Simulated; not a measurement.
Other settings, tried on Ga(THF)Et3 (C10H23GaO).

```yaml
crystal:
  periodic: [false, false, false]
  atoms:
    - {symbol: Ga, position_ang: [-0.338988, -0.185331, -0.915532]}
    - {symbol: O, position_ang: [-0.458748, -0.164200, 1.291125]}
    - {symbol: C, position_ang: [-0.123445, 1.035508, 2.027166]}
    - {symbol: C, position_ang: [1.144400, 0.703997, 2.848916]}
    - {symbol: C, position_ang: [1.414784, -0.789527, 2.550571]}
    - {symbol: C, position_ang: [0.067651, -1.284856, 2.028746]}
    - {symbol: H, position_ang: [-0.983564, 1.299743, 2.679895]}
    - {symbol: H, position_ang: [0.014776, 1.844243, 1.285565]}
    - {symbol: H, position_ang: [2.002758, 1.337608, 2.554647]}
    - {symbol: H, position_ang: [0.962454, 0.874798, 3.928400]}
    - {symbol: H, position_ang: [2.181984, -0.896792, 1.758782]}
    - {symbol: H, position_ang: [1.758140, -1.352507, 3.440170]}
    - {symbol: H, position_ang: [0.121508, -2.142290, 1.331871]}
    - {symbol: H, position_ang: [-0.635406, -1.536741, 2.856180]}
    - {symbol: C, position_ang: [1.667772, -0.246988, -1.108996]}
    - {symbol: C, position_ang: [2.114012, -0.237988, -2.578915]}
    - {symbol: H, position_ang: [2.059908, -1.158802, -0.605238]}
    - {symbol: H, position_ang: [2.117035, 0.619148, -0.572818]}
    - {symbol: H, position_ang: [3.219827, -0.270999, -2.699392]}
    - {symbol: H, position_ang: [1.707938, -1.107161, -3.139704]}
    - {symbol: H, position_ang: [1.764441, 0.671953, -3.112561]}
    - {symbol: C, position_ang: [-1.258830, 1.572860, -1.262622]}
    - {symbol: C, position_ang: [-0.335454, 2.780689, -1.461663]}
    - {symbol: H, position_ang: [-1.982850, 1.761534, -0.438018]}
    - {symbol: H, position_ang: [-1.895925, 1.429480, -2.164307]}
    - {symbol: H, position_ang: [-0.886742, 3.726787, -1.659961]}
    - {symbol: H, position_ang: [0.309880, 2.971764, -0.575446]}
    - {symbol: H, position_ang: [0.361389, 2.631450, -2.313559]}
    - {symbol: C, position_ang: [-1.403502, -1.869380, -1.174946]}
    - {symbol: C, position_ang: [-2.807325, -1.825905, -0.559656]}
    - {symbol: H, position_ang: [-0.834728, -2.749299, -0.798313]}
    - {symbol: H, position_ang: [-1.473996, -2.029877, -2.275071]}
    - {symbol: H, position_ang: [-3.398024, -2.749731, -0.749054]}
    - {symbol: H, position_ang: [-2.771410, -1.686675, 0.542209]}
    - {symbol: H, position_ang: [-3.401709, -0.976487, -0.958471]}
basis:
  gaussian: {orbitals: def2-mTZVPP, point_charges: [{charge: -1.00, position_ang: [6.763, -0.808, 0.597]}]}
hamiltonian: {xc: {name: r2SCAN50}, pseudopotentials: {relativity: scalar}}
output: {forces: true}
```

```sh
$ dft run in.yaml --threads 4 --pin off --events-out ev --progress --plain --max-ram 6963MiB
```

Shortened log:

```
Functional definition: r2SCAN50
3411 factors; integrals over basis functions are off by at most 1.4e-3 eV
mean field evaluation 1: about -65564.4494 eV, gradient 7.9e1 eV
mean field evaluation 2: about -65568.1563 eV, gradient 6.9e1 eV
mean field evaluation 4: about -65578.6805 eV, gradient 3.6e0 eV
mean field evaluation 8: about -65578.7919 eV, gradient 2.1e-1 eV
mean field evaluation 16: about -65578.7919 eV, gradient 6.3e-5 eV
mean field -65578.79191811 eV, -2409.9761520888 hartree, gradient 2.0e-5 eV, S^2 0.000000; 0 other end points of the search recorded, 0 dependent functions left out
reference -65578.79192755 eV, -2409.9761524358 hartree; 61, 61 occupied and 304, 304 virtual orbitals, 3411 factors
Total energy: -65578.79192755 eV, -2409.9761524358 hartree
Relativity: scalar
Atom 0 at    -0.338988    -0.185331    -0.915532 Å, force     0.387912     0.018447     0.088442 eV/Å
Atom 1 at    -0.458748    -0.164200     1.291125 Å, force     0.391301     0.080319     0.729549 eV/Å
Atom 2 at    -0.123445     1.035508     2.027166 Å, force    -0.178700    -0.026842    -0.170888 eV/Å
Atom 3 at     1.144400     0.703997     2.848916 Å, force     0.129578     0.165078     0.129833 eV/Å
Atom 4 at     1.414784    -0.789527     2.550571 Å, force     0.198614    -0.152827    -0.135933 eV/Å
Atom 5 at     0.067651    -1.284856     2.028746 Å, force    -0.175205     0.014277    -0.075534 eV/Å
Atom 6 at    -0.983564     1.299743     2.679895 Å, force     0.641178    -0.268803    -0.516471 eV/Å
Atom 7 at     0.014776     1.844243     1.285565 Å, force    -0.069382    -0.667179     0.561400 eV/Å
Atom 8 at     2.002758     1.337608     2.554647 Å, force    -0.646103    -0.531827     0.185889 eV/Å
Atom 9 at     0.962454     0.874798     3.928400 Å, force     0.091228    -0.152317    -0.805472 eV/Å
Atom 10 at     2.181984    -0.896792     1.758782 Å, force    -0.558353     0.120341     0.634330 eV/Å
Atom 11 at     1.758140    -1.352507     3.440170 Å, force    -0.276346     0.447891    -0.680926 eV/Å
Atom 12 at     0.121508    -2.142290     1.331871 Å, force     0.010348     0.689202     0.522813 eV/Å
Atom 13 at    -0.635406    -1.536741     2.856180 Å, force     0.504388     0.269961    -0.650272 eV/Å
Atom 14 at     1.667772    -0.246988    -1.108996 Å, force     0.039464    -0.040905     0.353428 eV/Å
Atom 15 at     2.114012    -0.237988    -2.578915 Å, force     0.215603     0.009226    -0.519654 eV/Å
Atom 16 at     2.059908    -1.158802    -0.605238 Å, force    -0.229466     0.730524    -0.435031 eV/Å
Atom 17 at     2.117035     0.619148    -0.572818 Å, force    -0.280480    -0.684405    -0.439196 eV/Å
Atom 18 at     3.219827    -0.270999    -2.699392 Å, force    -0.870086     0.016652     0.228020 eV/Å
Atom 19 at     1.707938    -1.107161    -3.139704 Å, force     0.261038     0.600782     0.448543 eV/Å
Atom 20 at     1.764441     0.671953    -3.112561 Å, force     0.216387    -0.631533     0.422510 eV/Å
Atom 21 at    -1.258830     1.572860    -1.262622 Å, force    -0.581615    -0.028952    -0.039425 eV/Å
Atom 22 at    -0.335454     2.780689    -1.461663 Å, force     0.354038     0.390223    -0.054302 eV/Å
Atom 23 at    -1.982850     1.761534    -0.438018 Å, force     0.540235    -0.081006    -0.571455 eV/Å
Atom 24 at    -1.895925     1.429480    -2.164307 Å, force     0.473031     0.165072     0.610304 eV/Å
Atom 25 at    -0.886742     3.726787    -1.659961 Å, force     0.346463    -0.719777     0.148295 eV/Å
Atom 26 at     0.309880     2.971764    -0.575446 Å, force    -0.506790    -0.187252    -0.680475 eV/Å
Atom 27 at     0.361389     2.631450    -2.313559 Å, force    -0.543921     0.056809     0.650628 eV/Å
Atom 28 at    -1.403502    -1.869380    -1.174946 Å, force     0.119037    -0.326302    -0.271961 eV/Å
Atom 29 at    -2.807325    -1.825905    -0.559656 Å, force    -0.451979     0.006963     0.187188 eV/Å
Atom 30 at    -0.834728    -2.749299    -0.798313 Å, force    -0.451041     0.676450    -0.245295 eV/Å
Atom 31 at    -1.473996    -2.029877    -2.275071 Å, force    -0.017419     0.102936     0.792083 eV/Å
Atom 32 at    -3.398024    -2.749731    -0.749054 Å, force     0.453365     0.650310     0.117898 eV/Å
Atom 33 at    -2.771410    -1.686675     0.542209 Å, force     0.037705    -0.107262    -0.815362 eV/Å
Atom 34 at    -3.401709    -0.976487    -0.958471 Å, force     0.470410    -0.606744     0.257753 eV/Å
Dipole moment:     0.631949    -0.043921     0.888118 e Å
```

It took 44 s on 4 threads of Arm Neoverse V1 on a shared host, peak host memory 2.1 GiB.
